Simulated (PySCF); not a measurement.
## CH7ClGeO2Si

The system: CH7ClGeO2Si, a small molecule; neutral, singlet. The structure, one conformer, was relaxed in the gas phase by PBE0-D3(BJ)/def2-SVP. No frequency run checks that it is a minimum.

SMILES: [OH][Ge]([OH])([Cl])[CH2][SiH3]

Coordinates in Å:
```
Ge1    -0.720    0.866   -0.141
C2     -0.084   -0.667    0.820
Si3     1.540   -1.379    0.164
O4     -2.480    0.991   -0.232
O5     -0.058    0.756   -1.770
Cl6    -0.052    2.716    0.775
H7     -0.880   -1.429    0.780
H8      0.037   -0.370    1.874
H9      1.342   -2.000   -1.176
H10     2.023   -2.426    1.116
H11     2.569   -0.301    0.078
H12    -2.804    1.837    0.098
H13    -0.419    1.404   -2.384
```

Shieldings: GIAO PBE0/pcSseg-1. Shifts are against computed references at the same level: C TMS (σ 184.4 ppm), H TMS (σ 31.27 ppm), Si TMS (σ 352.0 ppm). Core levels by delta-SCF with SCAN, pcX-2 on the ionised atom and pcseg-1 elsewhere, spin-free X2C (2p3/2 is the spin-free 2p value less a third of a first-order spin-orbit splitting); from the vacuum level, for chosen atoms.

Give the shieldings and core levels atom by atom.


```csv
atoms,bonded to,σ (ppm),δ (ppm),core level (eV)
Ge1,1 C + 1 Cl + 2 O,1242.0,-,-
C2,1 Ge + 1 Si + 2 H,186.1,-1.7,1s 290.59
Si3,1 C + 3 H,421.4,-69.4,2p3/2 106.86
O4,1 Ge + 1 H,252.3,-,1s 538.38
O5,1 Ge + 1 H,254.1,-,1s 538.38
Cl6,1 Ge,867.5,-,2p3/2 205.59
H7,1 C,30.59,0.68,-
H8,1 C,30.88,0.38,-
H9 H10 H11,1 Si,27.14,4.13,-
H12,1 O,29.72,1.54,-
H13,1 O,29.54,1.73,-
```

Values are those of this one static structure, with the three H of a rotating XH3 group averaged; atoms that internal rotation interchanges would show their mean in an NMR spectrum.

By CAM-B3LYP/def2-SVPD (TDDFT singlets, Tamm-Dancoff triplets, ionisation by delta-SCF), where does absorption start, and what does vertical ionisation take?

The lowest singlet lies at 7.38 eV (f 0.072), the strongest of the first 6 at 7.53 eV (f 0.100), the lowest triplet at 6.90 eV; vertical ionisation takes 11.01 eV.

Shieldings and excitations lack spin-orbit coupling, which matters at and next to atoms heavier than Zn.

The 3 runs behind this took 6.3 min in all, one thread each of Arm Neoverse V2 on a shared host, launched as `OMP_NUM_THREADS=1 python cluster_run.py task.json out`.
